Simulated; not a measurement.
`C/C=C(\F)SC` + `O=C1CCCN1` → `CN1CCCC1=O` + `C=C(F)SC`  (substitution at a C–C bond)

Isolated molecules relaxed with PBE0-D4/def2-TZVP; ΔE leaves out vibrations. CCSD(T)/CBS adds triple-zeta CCSD(T) − MP2 to the extrapolated MP2 energy (def2 sets, frozen cores). DFT in def2-TZVPP. Each species was taken in one conformer, which may not be the lowest.

| level | ΔE (kJ/mol) |
| --- | --- |
| r2SCAN-D4 | 20.5 |
| PBE | 22.3 |
| r2SCAN | 21.2 |
| CCSD/def2-TZVPP | 20.4 |
| MP2/def2-QZVPP | 20.5 |
| SCS-MP2/def2-QZVPP | 20.4 |
| MP2/CBS(def2) | 21.2 |
| CCSD/CBS(def2) | 21.9 |

Q: What does CCSD(T)/CBS give? (An estimate is asked.)

A: the program gave: +20.6 kJ/mol. The listed levels differ from it by -0.1, 1.7, 0.6, -0.2, -0.1, -0.2, 0.6, 1.3 kJ/mol.

Largest T1 diagnostic among the species: 0.013.

The D4 term adds −3.3 kJ/mol with B3LYP and −1.9 kJ/mol with PBE0; it sums over pairs of atoms, weighted by their polarisabilities, and B3LYP, whose exchange is more repulsive, gets the larger term. In def2-TZVPP, CCSD(T) changes the Hartree–Fock value by −4.1 kJ/mol (the triples alone add −1.3 kJ/mol) and MP2 changes it by −3.5 kJ/mol.

B3LYP here is the variant with VWN-RPA as its local correlation; programs differ in this.

CCSD(T)/CBS has its own doubt, a few kJ/mol and more with outer-core shells, so smaller differences from it don't rank the levels.

Wall-clock times of runs on species here (10 to 16 atoms): PBE0-D4/def2-TZVPP single point (4 runs), 1.9 to 6 s each on 2 to 4 threads, plus one NVIDIA H100 GPU for 2 of the runs; PBE0-D4/def2-TZVP vibrational analysis (3 runs), 88 s to 3.6 min each on 2 to 4 threads, plus one NVIDIA H100 GPU for one of the runs. They ran on various AMD EPYC, Arm Neoverse and Intel Xeon processors. The hosts and some GPUs were shared, and the program was a development build.
